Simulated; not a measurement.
A set of 12 reactions (ligand exchange), with CCSD(T)/CBS values in kJ/mol:

```json
{"reaction": "`C[SiH](Cl)S[SiH2]Cl` + NH₃ → `C[SiH](N)Cl` + `S[SiH2]Cl`", "ΔE": "9.4"}
{"reaction": "`N[SiH2]C(N)[SiH3]` + CH₃NH₂ → `CN[SiH2]N` + `NC[SiH3]`", "ΔE": "-63.9"}
{"reaction": "`N[SiH2]N` + `[NH2][GeH2][NH2]` → `N[SiH2][NH][GeH2][NH2]` + NH₃", "ΔE": "-16.3"}
{"reaction": "`C[O][Al]([OH])[F]` + H₂S → `C[O][Al]([OH])[SH]` + H–F", "ΔE": "71.2"}
{"reaction": "`OB[SiH]1SS1` + HCl → `OBCl` + `[SiH2]1SS1`", "ΔE": "-104.5"}
{"reaction": "`CC#[C][GeH2][NH2]` + `N[SiH](O)F` → `[NH2][GeH2][O][SiH](N)F` + `C#CC`", "ΔE": "-37.3"}
{"reaction": "`C[O][SnH]([CH3])[SH]` + NH₃ → `C[O][SnH]([CH3])[NH2]` + H₂S", "ΔE": "70.6"}
{"reaction": "`CO[Si](S)(Cl)Cl` + `CO[Si](F)(F)S` → `CO[Si](F)(F)S[Si](Cl)(Cl)OC` + H₂S", "ΔE": "-7.6"}
{"reaction": "`C[SiH2]Cl` + `O[SiH2]S` → `O[SiH2]S[SiH2]Cl` + CH₄", "ΔE": "-68.6"}
{"reaction": "`[CH3][Cd][O]C(C)(C)C` + HCl → `[CH3][Cd][Cl]` + `CC(C)(C)O`", "ΔE": "-118.7"}
{"reaction": "`F[SiH2][GeH2][SiH3]` + `NC[SeH]` → `NC[Se][SiH3]` + `F[SiH2][GeH3]`", "ΔE": "-46.4"}
{"reaction": "`O=C=[N][InH2]` + H₂Se → `[SeH][InH2]` + `N=C=O`", "ΔE": "-40.5"}
```

Computed with an electronic-structure code on PBE0-D4/def2-TZVP structures; ΔE is electronic, products minus reactants. CCSD(T)/CBS is the MP2 limit (def2-TZVPP, def2-QZVPP) plus CCSD(T) − MP2 in def2-TZVPP, frozen cores. This one scheme is used for every species. Functionals use def2-TZVPP. def2 core potentials past Kr. For Cd, Ge, In, Se, Sn outer-core shells are correlated without core-valence functions, which leaves a few kJ/mol of doubt a bond. Scalar relativity is left out up to krypton. Each species was taken in one conformer, which may not be the lowest.

Problem. Give the mean, mean absolute and largest difference (level minus CCSD(T)/CBS, kJ/mol) for: PBE-D4, r2SCAN-D4, PBE0-D4, ωB97X-V, ωB97M-V, PBE0, HF/def2-TZVPP, MP2/def2-TZVPP, CCSD(T)/def2-TZVPP, HF/def2-QZVPP, SCS-MP2/def2-QZVPP, HF/CBS(def2), MP2/CBS(def2), CCSD/CBS(def2). (Estimate.)

Solution. The calculation gave: 
```json
{"level": "PBE-D4", "mean": "2.0", "mean absolute": "5.8", "largest": "-11.3"}
{"level": "r2SCAN-D4", "mean": "-0.3", "mean absolute": "2.2", "largest": "-7.5"}
{"level": "PBE0-D4", "mean": "-0.1", "mean absolute": "4.5", "largest": "-9.5"}
{"level": "ωB97X-V", "mean": "-0.6", "mean absolute": "2.4", "largest": "-4.5"}
{"level": "ωB97M-V", "mean": "-1.4", "mean absolute": "2.6", "largest": "-5.1"}
{"level": "PBE0", "mean": "0.4", "mean absolute": "5.5", "largest": "-11.8"}
{"level": "HF/def2-TZVPP", "mean": "-4.7", "mean absolute": "13.2", "largest": "-38.5"}
{"level": "MP2/def2-TZVPP", "mean": "-0.2", "mean absolute": "3.1", "largest": "8.5"}
{"level": "CCSD(T)/def2-TZVPP", "mean": "0.9", "mean absolute": "2.7", "largest": "7.9"}
{"level": "HF/def2-QZVPP", "mean": "-4.6", "mean absolute": "13.9", "largest": "-37.7"}
{"level": "SCS-MP2/def2-QZVPP", "mean": "-0.5", "mean absolute": "2.9", "largest": "-6.2"}
{"level": "HF/CBS(def2)", "mean": "-4.6", "mean absolute": "14.0", "largest": "-37.6"}
{"level": "MP2/CBS(def2)", "mean": "-1.1", "mean absolute": "3.4", "largest": "-7.0"}
{"level": "CCSD/CBS(def2)", "mean": "-0.5", "mean absolute": "2.5", "largest": "-7.3"}
```

The largest T1 diagnostic in the set is 0.018, for `N=C=O` (customary mark 0.02).

CCSD(T)/CBS is a level of theory with its own doubt, and the functionals carry their triple-zeta basis error, so these figures describe this set and don't rank the functionals.

Wall times of runs on species here (2 to 19 atoms): PBE-D4/def2-TZVPP single point (43 runs), 0.2 to 15 s each on 2 to 4 threads, plus one NVIDIA H100 GPU for 9 of the runs; r2SCAN-D4/def2-TZVPP single point (43 runs), 0.45 to 11 s each on 2 to 4 threads, plus one NVIDIA H100 GPU for 9 of the runs; wB97X-V/def2-TZVPP single point (43 runs), 0.4 to 15 s each on 2 to 4 threads, plus one NVIDIA H100 GPU for 9 of the runs; CCSD(T)/def2-QZVPP single point (13 runs), 0.75 s to 5.6 min each on 2 threads, plus one NVIDIA H100 GPU for 4 of the runs; MP2/def2-QZVPP single point (29 runs), 3.5 to 50 s each on 2 to 4 threads, plus one NVIDIA H100 GPU for 10 of the runs; PBE0-D4/def2-TZVP vibrational analysis (30 runs), 1.2 s to 4.9 min each on 2 to 4 threads, plus one NVIDIA H100 GPU for one of the runs. They ran on various AMD EPYC, Arm Neoverse and Intel Xeon processors (where recorded). Some hosts and some GPUs were shared with other jobs. The program was a development build.
